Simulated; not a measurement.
Trend from Ac+ to Lr+: ionisation energy by Delta-SCF between NIST ground configurations, and size. Method: scalar-relativistic Kohn-Sham, PBE, spin-polarised, spherical densities, finite nucleus; open shells are filled with parallel spins first (spin-orbit coupling, left out, can overturn this in heavy ions); Fermi nuclear charge, rms radius of each element as measured or else 0.836 A^(1/3) + 0.57 fm; computed with a radial shooting solver on a logarithmic mesh with Libxc functionals.

species,configuration,IE (eV),NIST (eV),kind,outermost,<r> outermost (bohr)
Ac+,[Rn] 7s2,11.752,11.75,semi-emp.,7s,3.94
Th+,[Rn] 6d1 7s2,11.679,12.1,exp.,7s,3.74
Pa+,[Rn] 5f2 7s2,12.592,11.9,semi-emp.,7s,3.79
U+,[Rn] 5f3 7s2,11.247,11.6,exp.,7s,3.73
Np+,[Rn] 5f4 6d1 7s1,10.040,11.5,semi-emp.,7s,3.64
Pu+,[Rn] 5f6 7s1,12.068,11.5,semi-emp.,7s,3.72
Am+,[Rn] 5f7 7s1,12.232,11.7,semi-emp.,7s,3.67
Cm+,[Rn] 5f7 7s2,11.972,12.4,semi-emp.,7s,3.54
Bk+,[Rn] 5f9 7s1,12.478,11.9,semi-emp.,7s,3.58
Cf+,[Rn] 5f10 7s1,12.596,12.0,semi-emp.,7s,3.55
Es+,[Rn] 5f11 7s1,12.715,12.2,semi-emp.,7s,3.51
Fm+,[Rn] 5f12 7s1,12.836,12.4,semi-emp.,7s,3.47
Md+,[Rn] 5f13 7s1,12.960,12.4,semi-emp.,7s,3.44
No+,[Rn] 5f14 7s1,13.087,12.93,theory,7s,3.40
Lr+,[Rn] 5f14 7s2,14.570,14.54,theory,7s,3.18

Reference values: NIST Atomic Spectra Database (exp. = measured, semi-emp. = semi-empirical, theory = theoretical value adopted there). Open shells are spherical and high-spin; term and fine-structure splittings are not resolved. Spin-orbit splitting is averaged out at the scalar-relativistic level.

Time and hardware: 30 timed runs behind this needed 0.41 to 0.48 s of wall time each (median 0.46 s), on one thread (processor not recorded).
